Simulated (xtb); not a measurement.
xtb input (GFN2-xTB):

```bash
xtb mol.xyz --gfn 2 --sp --chrg 1 --uhf 1
```
mol.xyz:
```
4

Sb     0.00056999    -0.00031278     0.03064668
H     -1.03135561    -1.21343333    -0.51443031
H     -0.55403034     1.49938768    -0.49562120
H      1.55631663    -0.27000276    -0.55292896
```

End of the output:

```
         :::::::::::::::::::::::::::::::::::::::::::::::::::::
         ::                     SUMMARY                     ::
         :::::::::::::::::::::::::::::::::::::::::::::::::::::
         :: total energy              -3.202052016680 Eh    ::
         :: gradient norm              0.007034591632 Eh/a0 ::
         :: HOMO-LUMO gap              4.433108579743 eV    ::
         ::.................................................::
         :: SCC energy                -3.212529764541 Eh    ::
         :: -> isotropic ES            0.139149146602 Eh    ::
         :: -> anisotropic ES         -0.004074847613 Eh    ::
         :: -> anisotropic XC          0.000951769492 Eh    ::
         :: -> dispersion             -0.000596417962 Eh    ::
         :: repulsion energy           0.010477747861 Eh    ::
         :: add. restraining           0.000000000000 Eh    ::
         :: total charge               1.000000000000 e     ::
         :::::::::::::::::::::::::::::::::::::::::::::::::::::

           -------------------------------------------------
          |                Property Printout                |
           -------------------------------------------------

    * Orbital Energies and Occupations

         #    Occupation            Energy/Eh            Energy/eV
      -------------------------------------------------------------
         1        2.0000           -1.1364954             -30.9256
         2        2.0000           -0.6948647             -18.9082
         3        2.0000           -0.6948647             -18.9082
         4        1.0000           -0.6070604             -16.5190 (HOMO)
         5                         -0.4441466             -12.0858 (LUMO)
         6                         -0.4441466             -12.0858
         7                         -0.3983422             -10.8394
         8                         -0.2989741              -8.1355
         9                         -0.2989741              -8.1355
        10                         -0.0808474              -2.2000
        11                          0.3204886               8.7209
        12                          0.3204886               8.7209
      -------------------------------------------------------------
                  HL-Gap            0.1629137 Eh            4.4331 eV
             Fermi-level           -0.5882830 Eh          -16.0080 eV

     #   Z          covCN         q      C6AA      α(0)
     1  51 Sb       2.829     0.500   350.082    35.624
     2   1 H        0.943     0.167     1.284     1.771
     3   1 H        0.943     0.167     1.284     1.771
     4   1 H        0.943     0.167     1.284     1.771

 Mol. C6AA /au·bohr⁶  :        486.984701
Note: The following floating-point exceptions are signalling: IEEE_DENORMAL
normal termination of xtb
 Mol. C8AA /au·bohr⁸  :      42222.776812
 Mol. α(0) /au        :         40.937721

Wiberg/Mayer (AO) data.
largest (>0.10) Wiberg bond orders for each atom

 ---------------------------------------------------------------------------
     #   Z sym  total        # sym  WBO       # sym  WBO       # sym  WBO
 ---------------------------------------------------------------------------
     1  51 Sb   2.290 --     3 H    0.763     2 H    0.763     4 H    0.763
     2   1 H    0.968 --     1 Sb   0.763     4 H    0.102     3 H    0.102
     3   1 H    0.968 --     1 Sb   0.763     4 H    0.102     2 H    0.102
     4   1 H    0.968 --     1 Sb   0.763     2 H    0.102     3 H    0.102
 ---------------------------------------------------------------------------

Topologies differ in total number of bonds
Writing topology from bond orders to xtbtopo.mol

molecular dipole:
                 x           y           z       tot (Debye)
 q only:       -0.009       0.005      -0.463
   full:       -0.006       0.003      -0.341       0.867
molecular quadrupole (traceless):
                xx          xy          yy          xz          yz          zz
 q only:        0.884       0.001       0.885      -0.049       0.027      -1.769
  q+dip:        1.156       0.001       1.157      -0.065       0.035      -2.313
   full:        0.666       0.000       0.667      -0.037       0.020      -1.333

           -------------------------------------------------
          | TOTAL ENERGY               -3.202052016680 Eh   |
          | GRADIENT NORM               0.007034591632 Eh/α |
          | HOMO-LUMO GAP               4.433108579743 eV   |
           -------------------------------------------------

------------------------------------------------------------------------
------------------------------------------------------------------------
 total:
 SCF:
```
